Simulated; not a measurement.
Results of a calculation; reference values are marked as such.
Species: Ca11+. Configuration: [He] 2s2 2p5. Code: a radial shooting solver on a logarithmic mesh with Libxc functionals. Model: Dirac Kohn-Sham, PBE, spin-unpolarised, spherical densities, point nucleus; open shells fill j = l - 1/2 first.

Normalised radial functions P(r) = r R(r) (large component), r in bohr:

```
   r/bohr * 2p3/2 (the largest magnitude, 1.73, reaches the edge; | marks zero)
 0.002501 *
 0.003055 *
 0.003701 *
 0.004521 *
 0.005477 *
  0.00669 *
 0.008106 |*
 0.009901 |*
    0.012 |*
  0.01465 | *
  0.01775 | *
  0.02169 |  *
  0.02628 |   *
  0.03209 |     *
  0.03889 |        *
   0.0475 |           *
  0.05755 |               *
  0.07029 |                    *
  0.08517 |                          *
    0.104 |                                 *
    0.126 |                                       *
    0.154 |                                              *
   0.1865 |                                                   *
   0.2278 |                                                      *
   0.2761 |                                                     *
   0.3372 |                                                *
   0.4086 |                                        *
    0.499 |                              *
   0.6046 |                   *
   0.7385 |          *
   0.8948 |    *
    1.093 | *
```

2p3/2: eigenvalue -627.39 eV, 0 radial nodes, <r> = 0.313 bohr, 90 % of the charge inside 0.512 bohr.

The run behind this took 0.04 s on one thread (processor not recorded).
